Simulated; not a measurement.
Input:

Input:
```yaml
crystal:
  periodic: [false, false, false]
  atoms:
    - {symbol: Si, position_ang: [-0.87941862, -0.04563883, -0.21898074]}
    - {symbol: P, position_ang: [1.39714456, 0.22774701, -0.34019075]}
    - {symbol: H, position_ang: [-2.03435376, -0.91177081, -0.67789748]}
    - {symbol: H, position_ang: [-1.32047076, 1.28953972, -0.66174340]}
    - {symbol: H, position_ang: [-1.14734107, -0.09873413, 1.24151382]}
    - {symbol: H, position_ang: [1.60390666, -1.07784179, 0.07419874]}
    - {symbol: H, position_ang: [2.38265571, 0.59276533, 0.62612415]}
basis:
  gaussian:
    orbitals: def2-TZVP
hamiltonian:
  xc: b3lyp
  dispersion: d3bj
total_charge: -1
magnetization: {spin_polarized: true, initial_magnetization: 1}
relax: {f_tol: 0.002, max_steps: 150}
```

Task: Predict the final energy.

Result: -633.89219 Eh (B3LYP-D3(BJ)/def2-TZVP). The basis has 104 functions.
